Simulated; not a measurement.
An input meant for the cluster MoO₃ (charge 0, singlet; scaled by 0.96; with a point charge).

```yaml
crystal:
  periodic: [false, false, false]
  atoms:
    - {symbol: Mo, position_ang: [-0.284105, 0.011655, -0.016379]}
    - {symbol: O, position_ang: [0.191774, 0.082825, -1.615605]}
    - {symbol: O, position_ang: [0.099293, 1.358008, 0.894344]}
    - {symbol: h, position_ang: [-0.006961, -1.452489, 0.737640]}
basis:
  gaussian: {orbitals: STO-3G, point_charges: [{charge: -1.00, position_ang: [4.806, 0.520, -0.784]}]}
hamiltonian: {xc: {name: HF}}
correlation: {method: bccd_t, electrons: all, diis_vectors: 4}
scf: {omitted_lower_state_checks: [starts]}
```

```sh
$ dft run in.yaml --threads 4 --pin off --events-out ev --progress --plain --max-ram 3916MiB
```

Output, abridged:

```
Error: YAML parse error: error: line 7 column 16: `h` is not an element symbol (H … Og, case-exact)
 --> <input>:7:16
5 |     - {symbol: O, position_ang: [0.191774, 0.082825, -1.615605]}
6 |     - {symbol: O, position_ang: [0.099293, 1.358008, 0.894344]}
7 |     - {symbol: h, position_ang: [-0.006961, -1.452489, 0.737640]}
8 | basis:
9 |   gaussian: {orbitals: STO-3G, point_charges: [{charge: -1.00, position_ang: [4.…
```

Q: Something in this input is off. What?

A: An element symbol is wrong. The program refused the input.

Time and hardware: the run behind this (4 atoms in its input) lasted 0.05 s of wall time on 4 threads of Arm Neoverse V2. The host was shared, and the program was a development build.
